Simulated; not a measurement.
Calculated with an electronic-structure code (gas phase, PBE0-D4/def2-TZVP geometries, no zero-point term in ΔE). CCSD(T)/CBS is the MP2 limit (def2-TZVPP, def2-QZVPP) plus CCSD(T) − MP2 in def2-TZVPP, frozen cores. Functionals use def2-TZVPP. B3LYP here is the variant with VWN-RPA as its local correlation; programs differ in this. For Ga outer-core shells are correlated without core-valence functions, which leaves a few kJ/mol of doubt a bond. Scalar relativity is left out up to krypton. Each species was taken in one conformer, which may not be the lowest.

`C[CH2][Ga]([OH])[OH]` + `[SH][Zn][SH]` → `C[S][Zn][SH]` + `[CH3][Ga]([OH])[OH]`  (substitution at a C–C bond)

```json
{"level": "LDA (SPW92)", "ΔE (kcal/mol)": "3.1", "difference from CCSD(T)/CBS": "0.2"}
{"level": "B97M-V", "ΔE (kcal/mol)": "2.4", "difference from CCSD(T)/CBS": "-0.5"}
{"level": "B3LYP-D4", "ΔE (kcal/mol)": "2.2", "difference from CCSD(T)/CBS": "-0.7"}
{"level": "BLYP", "ΔE (kcal/mol)": "1.4", "difference from CCSD(T)/CBS": "-1.5"}
{"level": "r2SCANh", "ΔE (kcal/mol)": "2.2", "difference from CCSD(T)/CBS": "-0.7"}
{"level": "BHLYP", "ΔE (kcal/mol)": "2.7", "difference from CCSD(T)/CBS": "-0.2"}
{"level": "MP2/def2-SVP", "ΔE (kcal/mol)": "4.5", "difference from CCSD(T)/CBS": "1.6"}
{"level": "CCSD/def2-SVP", "ΔE (kcal/mol)": "5.0", "difference from CCSD(T)/CBS": "2.1"}
{"level": "MP2/CBS(def2)", "ΔE (kcal/mol)": "2.4", "difference from CCSD(T)/CBS": "-0.5"}
{"level": "CCSD/CBS(def2)", "ΔE (kcal/mol)": "3.2", "difference from CCSD(T)/CBS": "0.3"}
{"level": "CCSD(T)/CBS", "ΔE (kcal/mol)": "2.9", "difference from CCSD(T)/CBS": "0"}
```

Largest T1 diagnostic among the species: 0.014.

From BLYP to BHLYP (50 % exact exchange), in def2-TZVPP and without D4, ΔE moves by +1.3 kcal/mol. Leaving LDA and LC-ωPBE aside and taking each functional with its dispersion term where it has one, the values, not all of them listed here, spread over 1.2 kcal/mol, from BLYP-D4 to CAM-B3LYP-D4. LDA lies +1.3 kcal/mol from PBE without D4. At CCSD(T), def2-SVP lies +1.9 kcal/mol from the extrapolated value and def2-TZVPP +0.4 kcal/mol.

Wall times of runs on species here (5 to 12 atoms): BLYP-D4/def2-TZVPP single point (4 runs), 1.1 to 3.1 s each on 2 to 4 threads; CAM-B3LYP-D4/def2-TZVPP single point (4 runs), 2.1 to 8.5 s each on 2 to 4 threads; B3LYP-D4/def2-TZVPP single point (4 runs), 2.2 to 9.5 s each on 2 to 4 threads; B97M-V/def2-TZVPP single point (4 runs), 3.9 to 14 s each on 2 to 4 threads; PBE0-D4/def2-TZVP relaxation (4 runs), 11 s to 2.7 min each on 2 to 4 threads; CCSD(T)/def2-TZVPP single point (2 runs), 51 s to 5.3 min each on 4 threads. They ran on Arm Neoverse V2 or Intel Xeon Platinum 8488C (where recorded). Some hosts were shared with other jobs. The program was a development build.
